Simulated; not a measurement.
Values are calculated unless marked as measured or tabulated.
All-electron atom: U X in [Hg] 6p3. Level of theory: Dirac Kohn-Sham, PBE, spin-unpolarised, spherical densities, point nucleus; open shells are shared between the two j in proportion to 2j + 1 (a radial shooting solver on a logarithmic mesh with Libxc functionals).

Radial electron density D(r) = 4 pi r^2 rho(r):

```
   r/bohr * D(r) (the largest magnitude, 174, reaches the edge; | marks zero)
 0.001124 |        *
 0.001499 |           *
 0.001999 |                *
 0.002688 |                      *
 0.003585 |                             *
 0.004781 |                                    *
 0.006377 |                                          *
 0.008505 |                                            *
  0.01134 |                                           *
  0.01513 |                                       *
  0.02018 |                                       *
  0.02691 |                                             *
   0.0359 |                                                     *
  0.04788 |                                                      *
  0.06437 |                                              *
  0.08585 |                                              *
   0.1145 |                                                     *
   0.1527 |                                             *
   0.2037 |                                *
   0.2717 |                                      *
   0.3624 |                                *
   0.4833 |                *
   0.6446 |           *
   0.8597 |        *
    1.156 |   *
    1.542 | *
    2.056 |*
    2.743 *
    3.658 *
```

D(r) has 4 maxima, at r = 0.00878, 0.0421, 0.117, 0.292 bohr, and minima at 0.0180, 0.0743, 0.209 bohr, inside which lie 2.07, 10.92, 30.15 electrons.

Run time: the run behind this took 0.18 s on one thread (processor not recorded).
